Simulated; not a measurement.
Consider the formal exchange of groups at a Ge–C bond: `S=C[CH2][GeH3]` + `C[SiH2]O` → `O[SiH2][CH2][GeH3]` + `CC=S`.

Computed with an electronic-structure code on PBE0-D4/def2-TZVP structures; ΔE is electronic, products minus reactants. CBS: MP2 limit from def2 TZ/QZ plus the TZ coupled-cluster correction, frozen cores. This one scheme is used for every species. Functionals use def2-TZVPP. For Ge outer-core shells are correlated without core-valence functions, which leaves a few kJ/mol of doubt a bond. Scalar relativity is left out up to krypton. Each species was taken in one conformer, which may not be the lowest.

`S=C[CH2][GeH3]`:

```xyz
10

S     1.693   -0.419    2.099
C     1.384    0.025    0.577
C     0.220    0.788    0.115
Ge   -1.144   -0.490   -0.565
H     2.068   -0.292   -0.216
H    -0.248    1.351    0.923
H     0.467    1.443   -0.725
H    -1.633   -1.343    0.610
H    -0.507   -1.381   -1.642
H    -2.300    0.319   -1.175
```

`C[SiH2]O`:

```xyz
9

C    -0.482    0.906    0.569
Si    0.281   -0.278   -0.651
O     1.062   -1.533    0.086
H    -0.948    1.743    0.041
H     0.274    1.309    1.247
H    -1.255    0.419    1.169
H     1.324    0.402   -1.456
H    -0.787   -0.791   -1.558
H     0.530   -2.177    0.553
```

`O[SiH2][CH2][GeH3]`:

Z-matrix (Å, degrees):
```
Si
C 1 1.861
O 1 1.651 2 112.2
H 1 1.483 2 109.7 3 116.4
H 1 1.492 2 109.8 3 -122.9
Ge 2 1.962 1 113.6 3 -46.4
H 2 1.094 1 110.8 3 75.7
H 2 1.095 1 108.7 3 -167.0
H 3 0.957 1 118.2 2 -72.4
H 6 1.537 2 110.0 1 72.4
H 6 1.538 2 110.2 1 -47.9
H 6 1.540 2 110.0 1 -167.9
```

`CC=S`:

Z-matrix (Å, degrees):
```
C
C 1 1.482
H 1 1.096 2 109.7
H 1 1.096 2 109.7 3 116.1
H 1 1.089 2 111.8 3 -122.0
S 2 1.608 1 126.2 3 122.0
H 2 1.094 1 114.7 3 -58.0
```

| level | ΔE (eV) |
| --- | --- |
| LDA (SPW92) | 0.06 |
| r2SCAN-D4 | 0.06 |
| B97M-V | 0.05 |
| CCSD/def2-SVP | -0.04 |
| HF/def2-TZVPP | -0.01 |
| CCSD/def2-TZVPP | 0.00 |
| SCS-MP2/def2-QZVPP | 0.03 |
| CCSD/CBS(def2) | 0.01 |

Problem. What does CCSD(T)/CBS give? (Best estimate.)

Solution. The calculation gave: +0.02 eV. The listed levels differ from it by 0.04, 0.04, 0.03, -0.06, -0.03, -0.02, 0.01, -0.01 eV.

Largest T1 diagnostic among the species: 0.016.

At CCSD(T), def2-SVP lies −0.05 eV from the extrapolated value and def2-TZVPP −0.01 eV. Leaving LDA and LC-ωPBE aside and taking each functional with its dispersion term where it has one, the values, not all of them listed here, spread over 0.06 eV, from ωB97X-V to BLYP-D4. From BLYP to BHLYP (50 % exact exchange), in def2-TZVPP and without D4, ΔE moves by −0.05 eV.

CCSD(T)/CBS has its own doubt, a few kJ/mol and more with outer-core shells, so smaller differences from it don't rank the levels.

Wall times of runs on species here (7 to 12 atoms): LC-wPBE/def2-TZVPP single point (3 runs), 1 to 3.3 s each on 2 to 4 threads; PBE0-D4/def2-TZVPP single point (4 runs), 1 to 6.5 s each on 2 to 4 threads; r2SCAN-D4/def2-TZVPP single point (4 runs), 1.9 to 10 s each on 2 to 4 threads; CCSD(T)/def2-QZVPP single point, 12 s on one NVIDIA H100 GPU, with 2 threads; MP2/def2-QZVPP single point (3 runs), 7 to 52 s each on 4 threads; CCSD(T)/def2-TZVPP single point (4 runs), 10 s to 6.7 min each on 2 to 4 threads. They ran on Arm Neoverse N1 or Arm Neoverse V1 (where recorded). Some hosts and some GPUs were shared with other jobs. The program was a development build.
